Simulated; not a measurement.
Question: The mendelevium ion Md2+, configuration [Rn] 5f13. Calculated with a radial shooting solver on a logarithmic mesh with Libxc functionals: Dirac Kohn-Sham, PBE, spin-unpolarised, spherical densities, finite nucleus; open shells are shared between the two j in proportion to 2j + 1; Fermi nuclear charge, rms radius 5.89 fm (estimated from 0.836 A^(1/3) + 0.57 fm). Some entries of the table are withheld. Estimate them.

orbital,occ.,eigenvalue (hartree),<r> (bohr)
1s1/2,2,-5357.268,0.01181
2s1/2,2,-1038.336,0.04866
2p1/2,2,-1006.250,(1)
2p3/2,4,-779.9370,(2)
3s1/2,2,-269.9671,0.1274
3p1/2,2,-254.8906,0.1188
3p3/2,4,-201.4863,0.1394
3d3/2,4,-177.7563,0.1196
3d5/2,6,-167.5761,0.1255
4s1/2,2,-72.66593,0.2746
4p1/2,2,-65.59330,0.2712
4p3/2,4,-51.03176,0.3103
4d3/2,4,-39.87384,0.3037
4d5/2,6,-37.30357,0.3148
4f5/2,6,-22.59968,0.2970
4f7/2,8,-21.88144,0.3023
5s1/2,2,(3),0.5569
5p1/2,2,(4),0.5726
5p3/2,4,(5),0.6547
5d3/2,4,-6.05598,(6)
5d5/2,6,-5.49623,(7)
6s1/2,2,-2.80240,1.232
6p1/2,2,(8),1.372
6p3/2,4,(9),1.654
5f5/2,5.57143,-0.78342,(10)
5f7/2,7.42857,-0.70436,(11)

Answer: 
(1) 2p1/2 <r> (bohr): 0.03877
(2) 2p3/2 <r> (bohr): 0.05031
(3) 5s1/2 eigenvalue (hartree): -17.11781
(4) 5p1/2 eigenvalue (hartree): -14.16998
(5) 5p3/2 eigenvalue (hartree): -10.36930
(6) 5d3/2 <r> (bohr): 0.7142
(7) 5d5/2 <r> (bohr): 0.7423
(8) 6p1/2 eigenvalue (hartree): -1.92484
(9) 6p3/2 eigenvalue (hartree): -1.35055
(10) 5f5/2 <r> (bohr): 1.060
(11) 5f7/2 <r> (bohr): 1.101

Cost: the calculation behind this took 0.21 s of wall time on one thread (processor not recorded).
